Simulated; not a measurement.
Reactions of CH6AlB, SMILES `B[CH2][AlH2]`.

Calculated with an electronic-structure code (gas phase, PBE0-D4/def2-TZVP geometries, no zero-point term in ΔE). CCSD(T)/CBS is the MP2 limit (def2-TZVPP, def2-QZVPP) plus CCSD(T) − MP2 in def2-TZVPP, frozen cores. This one scheme is used for every species. Elements past krypton have def2 core potentials. For Ge, I, Sn outer-core shells are correlated without core-valence functions, which leaves a few kJ/mol of doubt a bond. Scalar relativity is left out up to krypton. Each species was taken in one conformer, which may not be the lowest.

Order these by ΔE at CCSD(T)/CBS, lowest first. (Best estimate.)
A. `B[CH2][AlH2]` + `CN(C)B(F)S` → `B[CH2][AlH][CH3]` + `CNB(F)S`
B. `B[CH2][AlH2]` + `C#[C][AlH][GeH3]` → `B[CH2][AlH][GeH3]` + `C#[C][AlH2]`
C. `B[CH2][AlH2]` + `BC(=C)CI` → `BC(B)=C` + `[AlH2][CH2]CI`
D. `B[CH2][AlH2]` + `[Cl][SnH3]` → `B[CH2][SnH2][Cl]` + `[AlH3]`
E. `B[CH2][AlH2]` + `[OH][AlH][CH2]S` → `B[O][AlH][CH2]S` + `[CH3][AlH2]`
F. `B[CH2][AlH2]` + `[AlH2][SH]` → `B[S][AlH2]` + `[CH3][AlH2]`
G. `B[CH2][AlH2]` + `C#C[SiH2][SiH2]C` → `C[SiH2][SiH2][AlH2]` + `BCC#C`
H. `B[CH2][AlH2]` + `C[NH][AlH2]` → `C[N]([AlH2])[AlH2]` + `BC`

E (-1.01 eV), A (-0.71 eV), H (-0.51 eV), F (-0.42 eV), B (-0.01 eV), D (+0.17 eV), C (+0.48 eV), G (+0.88 eV).

Largest T1 diagnostic: 0.014, for `B[S][AlH2]`.

Wall-clock times of runs on species here: CCSD(T)/def2-TZVPP single point (24 runs), 0.85 s to 8.2 min each. They ran on 2 to 4 threads of various AMD EPYC, Arm Neoverse and Intel Xeon processors (where recorded), plus one NVIDIA H100 GPU for one of the runs. Some shared hosts and GPUs; development build.
